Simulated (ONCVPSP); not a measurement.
**How hard is this neodymium ONCV potential?**

ONCVPSP 4.0.1 input, shortened (lines: element, Z, core and valence counts, functional; n l f; lmax; l rc ep ncon nbas qcut; lloc lpopt rc5 dvloc0; l nproj debl; icmod fcfact rcfact), PBE, scalar-relativistic:

```
  Nd 60.00    8    5        4      upf
    1    0    2.00
    2    0    2.00
    2    1    6.00
    3    0    2.00
    3    1    6.00
    3    2   10.00
    4    0    2.00
    4    1    6.00
    4    2   10.00
    4    3    4.00
    5    0    2.00
    5    1    6.00
    6    0    2.00
    3
    0    2.85    0.00    4    8    4.50
    1    2.50    0.00    4    8    6.70
    2    1.20    0.00    3    8   12.80
    3    1.70    0.00    4    9    8.80
    4    3    1.10   -1.00
    0    2    1.00
    1    1    1.20
    2    3    1.10
    3    1    2.70
    0    0.00    0.00
```

In the d channel the program set the typed energies aside and used -4.288, 0.250, 1.350 Ha.

Question: For each optimised wave give the share of its norm inside rc, the residual kinetic energy above qcut (Ha) and the cutoffs (Ha) for errors of 10, 1, 0.1 and 0.01 mHa per electron.

Answer:

| wave | norm inside rc | residual KE | 10 mHa | 1 mHa | 0.1 mHa | 0.01 mHa |
| --- | --- | --- | --- | --- | --- | --- |
| 5s | 0.988 | 2.4e-07 | 2.3 | 3.8 | 6.8 | 8.3 |
| 6s | 0.131 | 1.3e-06 | 1.9 | 4.7 | 7.4 | 8.9 |
| 5p | 0.894 | 8.9e-09 | 4.2 | 10.4 | 13.7 | 16.2 |
| 4d | 0.950 | 2.4e-06 | 55.2 | 64.5 | 72.0 | 77.8 |
| d projector 2 | 0.082 | 2.6e-06 | 50.4 | 61.7 | 70.9 | 78.0 |
| d projector 3 | 0.051 | 2.3e-06 | 48.1 | 60.6 | 70.3 | 77.7 |
| 4f | 0.844 | 5.4e-04 | 32.5 | 37.8 | 113.5 | not reached |

The occupied waves need 64 Ha and 113 Ha for 1 and 0.1 mHa. Note: ghosts flagged at negative energy: s at -55.5 eV; GHOST(+) flagged for p at 3.6 eV. A true bound ghost makes a file unfit for plane-wave use. Tests left out (the all-electron energies of this program are off by 10 to 40 meV for near-neutral 4f atoms).

Cost: the ONCVPSP run behind this took 5.7 s of wall time on one thread (processor not recorded).
